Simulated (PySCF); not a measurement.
## Polarisability and C₆ of Ra²⁺ (radium, charge +2)

[Rn], closed-shell 1S. Computed with PySCF 2.14 in aug-cc-pwCVTZ-X2C (12s11p9d5f, 125 functions), with the spin-free X2C one-electron Hamiltonian (Gaussian nucleus). Coupled (time-dependent) response in atomic units; α is the mean over directions.

```csv
method,mean α (bohr³),C₆ (like pair),S(−4)
PBE,13.76,121.5,22.80
```

S(−4) is the Cauchy moment in α(ω) = α(0) + S(−4) ω² + …

α(iu) at PBE:

```csv
u (hartree),α(iu) (bohr³)
0,13.76
0.0500,13.70
0.100,13.53
0.200,12.91
0.300,12.01
0.500,9.887
0.750,7.494
1.00,5.725
1.50,3.608
2.00,2.502
3.00,1.441
5.00,0.6692
```

A single London oscillator, α(iu) = α/(1 + u²/ω²), gives C₆ = (3/4) ω α². Matching the computed C₆ needs ω = 4 × 121.5 / (3 × 13.76²) = 0.856 hartree.

For an ion, C₆ is the dispersion term alone; charge-induced terms of lower order in 1/R come first.

Spin-orbit coupling, which splits the p, d and f shells strongly at this Z, is absent.
